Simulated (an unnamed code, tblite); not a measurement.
Cost and result up the ladder for Mo(OMe)5 (C₅H₁₅MoO₅) (26 atoms). Charge 0, multiplicity 2. Geometry: r2SCAN-D4/def2-SVP.

```xyz
26

Mo   -0.155   -0.004   -0.192
O     0.624    0.855    1.365
C     1.668    1.779    1.486
H     2.364    1.708    0.630
H     2.227    1.604    2.424
H     1.273    2.813    1.521
O    -0.725   -1.021   -1.723
C    -1.601   -2.110   -1.783
H    -1.463   -2.775   -0.909
H    -1.428   -2.690   -2.707
H    -2.653   -1.764   -1.788
O     1.428    0.455   -1.115
C     1.877    0.091   -2.404
H     1.129   -0.521   -2.932
H     2.819   -0.477   -2.314
H     2.079    1.008   -2.985
O    -1.586    1.184   -0.228
C    -2.058    2.165    0.664
H    -3.084    1.912    0.981
H    -2.078    3.144    0.156
H    -1.407    2.225    1.555
O    -0.224   -1.609    0.796
C     0.168   -1.921    2.113
H     0.979   -2.669    2.087
H    -0.689   -2.359    2.652
H     0.516   -1.021    2.649
```

The unnamed code on 4 threads of Arm Neoverse V1 on a shared host; xTB runs through tblite. Times are rough, summed over both states, and most runs start from the orbitals of an earlier one. r2SCAN0-D4/def2-TZVP serves as the yardstick here, not as an exact answer. The other state is a singlet.

In the def2 sets Mo takes a core potential; there is no spin–orbit coupling. The xTB rows come from tblite. No other spin state of charge 0 was run.

Raw xTB energies of ions are shifted by several eV, and xTB has no spin-polarisation term.

```json
{"level": "GFN2-xTB", "functions": "64"}
{"level": "GFN1-xTB", "functions": "79"}
{"level": "PBE-D4/def2-TZVP", "functions": "440", "wall time": "31 s"}
{"level": "PBE0-D4/def2-TZVP", "functions": "440", "wall time": "64 s"}
{"level": "r2SCAN0-D4/def2-TZVP", "functions": "440", "wall time": "90 s"}
```

Question: Estimate what each level gives for the vertical IE (eV).

Answer: 
| level | vertical IE (eV) | difference from r2SCAN0-D4/def2-TZVP (eV) |
| --- | --- | --- |
| GFN2-xTB | 10.17 | 2.82 |
| GFN1-xTB | 10.46 | 3.10 |
| PBE-D4/def2-TZVP | 6.44 | -0.91 |
| PBE0-D4/def2-TZVP | 7.16 | -0.19 |
| r2SCAN0-D4/def2-TZVP | 7.35 | 0.00 |
